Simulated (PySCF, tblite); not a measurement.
Isomers of C2H14N2O2Si3, one GFN2-xTB conformer each. Single-point energies are computed at PBE0/pcSseg-1 (PySCF, gas phase, no added dispersion term), electronic only.

| SMILES | GFN2-xTB relative energy (kcal/mol) |
| --- | --- |
| CN[SiH](NC)[Si](O)(O)[SiH3] | 87.8 |
| CC[Si](N)(N)O[SiH2]O[SiH3] | 0.0 |

Conformers: `[CH3:1][NH:2][SiH:3]([NH:4][CH3:5])[Si:6]([OH:7])([OH:8])[SiH3:9]` with C1–N2–Si3–N4 171°, N2–Si3–N4–C5 167°, N2–Si3–Si6–O7 -83°, Si3–Si6–O7–H 65°, Si3–Si6–O8–H 139°; `[CH3:1][CH2:2][Si:3]([NH2:4])([NH2:5])[O:6][SiH2:7][O:8][SiH3:9]` with C1–C2–Si3–N4 70°, C2–Si3–N4–H 174° and -51°, C2–Si3–N5–H -60° and 76°, C2–Si3–O6–Si7 168°, Si3–O6–Si7–O8 -4°.

Task: What does PBE0/pcSseg-1 give for the same structures?

Result: 
| SMILES | PBE0/pcSseg-1 E (Eh) | PBE0/pcSseg-1 (kcal/mol) | GFN2-xTB (kcal/mol) | point group |
| --- | --- | --- | --- | --- |
| CC[Si](N)(N)O[SiH2]O[SiH3] | -1212.48376 | 0.0 | 0.0 | C1 |
| CN[SiH](NC)[Si](O)(O)[SiH3] | -1212.35337 | 81.8 | 87.8 | C1 |

Both levels put the same isomer lowest. As drawn, the lower has an Si–C bond, which the higher lacks; the higher has an O–H bond and an Si–Si bond, which the lower lacks.

Task: Which frontier levels, dipoles and rotational constants go with these structures?

Result: 
| SMILES | HOMO (eV, PBE0/pcSseg-1) | LUMO (eV) | dipole (D) | A, B, C (MHz) |
| --- | --- | --- | --- | --- |
| CC[Si](N)(N)O[SiH2]O[SiH3] | -7.26 | 0.44 | 1.11 | 1503, 597.6, 519.7 |
| CN[SiH](NC)[Si](O)(O)[SiH3] | -6.24 | -0.52 | 2.34 | 1119, 748.1, 519.0 |

Task: What happens when harmonic zero-point energies from GFN2-xTB frequencies are added?

Result: 
```tsv
SMILES	ZPE (kcal/mol)	electronic (kcal/mol)	with ZPE (kcal/mol)
CC[Si](N)(N)O[SiH2]O[SiH3]	104.6	0.0	0.0
CN[SiH](NC)[Si](O)(O)[SiH3]	105.0	81.8	82.2
```

The zero-point energies span 0.4 kcal/mol. The order is unchanged.

Wall-clock times with 23 atoms in the input: PBE0/pcSseg-1 NMR shielding in PySCF (2 runs), 2.2 to 2.3 min each. They ran on one thread of Arm Neoverse N1. The times give a sense of scale. The hosts were shared, so the times are rough.
